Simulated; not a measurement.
The francium ion Fr2+ inside a hard spherical wall (all orbitals vanish at R), configuration held at [Hg] 6p5 and not refilled when levels cross. Method: scalar-relativistic Kohn-Sham, LDA (Slater exchange, VWN5 correlation), spin-polarised, spherical densities, point nucleus; open shells are filled with parallel spins first (spin-orbit coupling, left out, can overturn this in heavy ions); computed with a radial shooting solver on a logarithmic mesh with Libxc functionals. Eigenvalues in eV for spin up, with the zero of energy where the potential of the charges vanishes at infinity; a dash marks a level that is unbound or too diffuse for the functional's potential to be trusted. A positive occupied level is held by the wall or, in an anion where self-interaction has pushed it up, behind a barrier. The pressure on the wall is -dE/dV.

| R (bohr) | E (hartree) | kinetic (hartree) | e(5p) | e(5d) | e(6s) | e(6p) | e(7s, empty) | e(6d, empty) | pressure (GPa) |
|---|---|---|---|---|---|---|---|---|---|
| free | -24245.1644 | 27930.087 | -159.86 | -73.944 | -44.459 | -27.325 | -12.304 | -11.493 | 0 |
| 20 | -24245.1644 | 27930.087 | -159.86 | -73.944 | -44.459 | -27.325 | -12.304 | -11.493 | < 0.0001 |
| 15 | -24245.1644 | 27930.087 | -159.86 | -73.944 | -44.459 | -27.325 | -12.304 | -11.493 | < 0.0001 |
| 12 | -24245.1644 | 27930.087 | -159.86 | -73.944 | -44.459 | -27.325 | -12.303 | -11.493 | < 0.0001 |
| 8 | -24245.1644 | 27930.087 | -159.85 | -73.943 | -44.458 | -27.324 | -12.184 | -11.451 | 0.00186 |
| 5 | -24245.1408 | 27930.325 | -159.30 | -73.410 | -44.024 | -26.847 | -7.642 | -9.497 | 4.84 |
| 3.5 | -24244.5797 | 27933.926 | -153.97 | -68.352 | -39.648 | -21.093 | 17.342 | 2.441 | 236 |
| 3 | -24243.4677 | 27939.690 | -148.01 | -62.801 | -33.812 | -12.930 | 45.215 | 16.426 | 952 |
| 2 | -24227.7061 | 28005.810 | -110.00 | -25.570 | 25.789 | 66.079 | 247.63 | 126.16 | 26500 |

Run times: 9 timed runs behind this needed 0.2 to 0.24 s of wall time each (median 0.23 s), on one thread (processor not recorded).
